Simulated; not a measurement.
Reactions of C₃H₈OS (`COC(C)S`).

Program: an electronic-structure code. Geometries: PBE0-D4/def2-TZVP. ΔE: electronic, gas phase. CCSD(T)/CBS adds triple-zeta CCSD(T) − MP2 to the extrapolated MP2 energy (def2 sets, frozen cores). This one scheme is used for every species. Functionals use def2-TZVPP. Elements past krypton have def2 core potentials. For Cd, Ga, In outer-core shells are correlated without core-valence functions, which leaves a few kJ/mol of doubt a bond. Scalar relativity is left out up to krypton. One conformer a species, not always the lowest.

```tsv
reaction	ωB97X-V (eV)	PBE0-D4 (eV)	CCSD(T)/CBS(def2) (eV)
`COC(C)S` + `C=C` → `C=CC(C)S` + CH₃OH	-0.22	-0.28	-0.29
`COC(C)S` + `O[CH2][GaH2]` → `CO[CH2][GaH2]` + `COCS`	0.48	0.51	0.55
`COC(C)S` + `[OH][Cd][SH]` → `C[S][Cd][OH]` + `COCS`	0.43	0.40	0.45
`COC(C)S` + `O[SiH2]N[SiH2]Cl` → `CN([SiH2]O)[SiH2]Cl` + `CC(O)S`	0.21	0.19	0.20
`COC(C)S` + `[CH3][In]([OH])[F]` → `C[O][In]([CH3])[F]` + `CC(O)S`	0.27	0.29	0.28
```

Largest T1 diagnostic: 0.016, for `[CH3][In]([OH])[F]`.

Wall times of runs on species here: PBE0-D4/def2-TZVP vibrational analysis (10 runs), 12 s to 2.9 min each. They ran on 2 to 4 threads of various AMD EPYC, Arm Neoverse and Intel Xeon processors (where recorded). Some shared hosts; development build.
